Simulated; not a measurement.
Consider the substitution at a C–B bond: `CB/C=C/Br` + HI → `Br/C=C/I` + `BC`.

Computed with an electronic-structure code on PBE0-D4/def2-TZVP structures; ΔE is electronic, products minus reactants. CBS: MP2 limit from def2 TZ/QZ plus the TZ coupled-cluster correction, frozen cores. This one scheme is used for every species. Double bonds are as drawn, so ΔE can hold a change between cis and trans. Elements past krypton have def2 core potentials. For Br, I outer-core shells are correlated without core-valence functions, which leaves a few kJ/mol of doubt a bond. Scalar relativity is left out up to krypton. Each species was taken in one conformer, which may not be the lowest.

```csv
species,CCSD(T)/CBS(def2) energy (Eh)
`CB/C=C/Br`,-2715.86120
HI,-298.03592
`Br/C=C/I`,-2948.03464
`BC`,-65.83255
```

Q: Work out ΔE.

A: ΔE = (-2948.03464) + (-65.83255) − (-2715.86120) − (-298.03592) = 0.02993 Eh = +0.81 eV.

Largest T1 diagnostic among the species: 0.010.

Wall times of runs on species here: PBE0-D4/def2-TZVP vibrational analysis (3 runs), 3.6 to 63 s each. They ran on 2 to 4 threads of Intel Xeon at 2.6 GHz (where recorded). Some shared hosts; development build.
